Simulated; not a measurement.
Lv, configuration [Rn] 5f14 6d10 7s2 7p4 (a chosen configuration; the ground configuration is not known). Method: Dirac Kohn-Sham, AM05, spin-unpolarised, spherical densities, point nucleus; open shells fill j = l - 1/2 first; computed with a radial shooting solver on a logarithmic mesh with Libxc functionals.

Spin-orbit splittings of the eigenvalues, e(l+1/2) - e(l-1/2), with zeta = 2 splitting/(2l+1) and mean radii in bohr:

shell	occ.	splitting (eV)	zeta (eV)	<r> j=l-1/2	<r> j=l+1/2
2p	6	13430	8955	0.02854	0.04282
3p	6	3274	2183	0.09173	0.1172
3d	10	525.7	210.3	0.09968	0.1064
4p	6	944.5	629.7	0.2093	0.2555
4d	10	144.2	57.69	0.2464	0.2581
4f	14	42.95	12.27	0.2370	0.2424
5p	6	278.6	185.7	0.4262	0.5150
5d	10	37.82	15.13	0.5399	0.5651
5f	14	8.525	2.436	0.6352	0.6501
6p	6	63.66	42.44	0.8886	1.109
6d	10	5.559	2.223	1.365	1.461
7p	4	6.260	4.174	2.360	3.451

The run behind this took 0.27 s of wall time on one thread (processor not recorded).
